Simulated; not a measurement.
Kinetic energies: the exact non-interacting value of the Kohn-Sham orbitals and orbital-free approximations, in hartree. Species: Sb3+ [Kr] 4d10 5s2; Hs2+ [Rn] 5f14 6d5 7s1; Mc [Rn] 5f14 6d10 7s2 7p3; Si4+ [Ne]. All-electron calculation, non-relativistic Kohn-Sham, r2SCAN, spin-polarised, spherical densities, point nucleus; meta-GGA in the generalised Kohn-Sham scheme. Program: a radial shooting solver on a logarithmic mesh with Libxc functionals. Every spin shell is full or empty, so the densities are truly spherical. Functionals are evaluated on that one density, not self-consistently.

functional         Sb3+     Hs2+       Mc     Si4+
exact           6311.81  37552.6  43583.2  285.235
Thomas-Fermi     5980.4    35986    41797   263.95
TF + vW/9        6270.2    37321    43314   284.32
TF + vW/5        6502.1    38389    44528   300.61
LC94             6317.1    37571    43601   286.09
APBEK            6320.4    37576    43606   286.43
revAPBEK         6331.6    37620    43655   287.57
Perdew 92        6270.8    37323    43317   284.36
Thakkar          6276.3    37236    43204   285.63
LKT              7516.4    42900    49642   379.96
DePristo-Kress   6306.7    37482    43496   285.98
Ernzerhof        6287.6    37388    43389   286.69

Timing: 4 timed runs behind this needed 0.09 to 0.28 s of wall time each, on one thread (processor not recorded).
